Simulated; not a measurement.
Saddle point of CH5AlF2O, closed shell (CH₃AlF₂ ([CH3][Al]([F])[F]) + H₂O → AlHOF₂ ([OH][Al]([F])[F]) + CH₄; bonds formed: C2–H5; dative contacts that become bonds: Al1–O6; bonds broken: Al1–C2, H5–O6), PBE0-D4/def2-TZVP structure:

```xyz
10
angstrom
Al -0.0508 -1.0015 0.2956
C 0.8018 0.7788 -0.3676
F 0.3434 -2.2624 -0.6837
F 0.1002 -1.2082 1.9264
H -0.6505 0.5829 -0.2616
O -1.6101 -0.1471 -0.1111
H 1.5263 0.8650 0.4502
H 1.3152 0.4763 -1.2831
H 0.4631 1.8080 -0.5362
H -2.2384 0.1080 0.5710
```

Energies are electronic, without zero-point energy. Barriers and step energies count from the start structure reached by relaxing down the imaginary mode; all methods use the PBE0-D4 structures, on which another method's saddle can fall below an end. Computed with an electronic-structure code (basis: def2-TZVPP, with def2-QZVPP for the basis limit); correlated methods freeze the cores. B3LYP uses VWN-RPA correlation. Extrapolation: Hartree–Fock as exp(−7.88 √X), correlation as X^−2.97.

| method | barrier (kJ/mol) | step energy (kJ/mol) |
| --- | --- | --- |
| SPW92 | 51.5 | -32.8 |
| PBE-D4 | 69.0 | -41.2 |
| BLYP-D4 | 79.6 | -49.4 |
| r2SCAN-D4 | 75.1 | -45.1 |
| B97M-V | 91.9 | -43.7 |
| PBE0-D4 | 82.3 | -38.0 |
| B3LYP-D4 | 89.2 | -46.0 |
| r2SCAN0-D4 | ? | -41.6 |
| BHLYP-D4 | 105.6 | -43.5 |
| CAM-B3LYP-D4 | 91.6 | -43.6 |
| wB97X-V | ? | -42.0 |
| wB97M-V | 92.8 | -40.9 |
| B2PLYP | 92.1 | -46.8 |
| PBE-QIDH | 90.6 | -40.0 |
| RPA on PBE | 94.9 | -44.1 |
| HF | ? | -46.1 |
| MP2 | 88.9 | -46.8 |
| CCSD | 103.6 | -43.7 |
| CCSD(T) | 96.3 | -43.7 |

Q: Fill in the withheld barriers. (Judge from chemistry; the value comes from the calculation.)

A: By the calculation: wB97X-V 92.6; r2SCAN0-D4 85.6; HF 139.6 kJ/mol. Each is the energy of the saddle less that of the start structure, by the same method.

For comparison, the barrier by CCSD(T) at an estimated basis limit (MP2 extrapolated from triple and quadruple zeta, plus CCSD(T) − MP2 in triple zeta) is 95.6 kJ/mol.

T1 diagnostic: at most 0.012.

The step is the kind of ligand exchange by which a precursor binds to a hydroxyl group, or is hydrolysed, in atomic layer deposition of oxides.

Labels in which every atom is bracketed show which atoms are joined, not bond orders.

For scale, one of the runs: CCSD(T)/def2-TZVPP, 236 basis functions, launched by `dft run in.yaml --threads 4 --pin off --events-out ev --progress --plain --max-ram 9574MiB`. The run took 3.1 min on 4 CPU threads of an Intel Xeon (shared host), with 4.6 GiB of host memory at its peak.
